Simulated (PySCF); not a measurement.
Isomers of C5H5O2 (doublet state), one GFN2-xTB conformer each. Single-point energies are computed at B3LYP/pcH-1 (PySCF, gas phase, no added dispersion term), electronic only. GFN2-xTB treats the open shell by occupation alone, and not every SCF solution was tested for stability.

```csv
SMILES,GFN2-xTB relative energy (kcal/mol)
[H]/[C]=C(/C=O)CC=O,84.0
CC1=COC(=O)[CH]1,0.0
[CH]=C=CC(=O)OC,49.6
```

Conformers: `[H]/[C:1]=[C:2](/[CH:3]=[O:4])[CH2:5][CH:6]=[O:7]` (doublet state) with C1–C2–C3–O4 -178°, C1–C2–C5–C6 -99°, C2–C5–C6–O7 113°; `[CH:1]=[C:2]=[CH:3][C:4](=[O:5])[O:6][CH3:7]` (doublet state) with C2–C3–C4–O5 -179°, C3–C4–O6–C7 -179°.

What does B3LYP/pcH-1 give for the same structures?

| SMILES | B3LYP/pcH-1 E (Eh) | B3LYP/pcH-1 (kcal/mol) | GFN2-xTB (kcal/mol) | point group |
| --- | --- | --- | --- | --- |
| CC1=COC(=O)[CH]1 | -343.97471 | 0.0 | 0.0 | Cs |
| [CH]=C=CC(=O)OC | -343.91108 | 39.9 | 49.6 | near Cs |
| [H]/[C]=C(/C=O)CC=O | -343.88371 | 57.1 | 84.0 | C1 |

Both levels put the same isomer lowest; measured from each level's own lowest isomer, the values differ by up to 26.9 kcal/mol ([H]/[C]=C(/C=O)CC=O: 84.0 against 57.1).

Cost: 3 timed runs behind this (inputs of 12 atoms) took 36 to 42 s of wall time each, on one thread of Arm Neoverse V2 (where recorded). Some hosts were shared, so the times are rough.
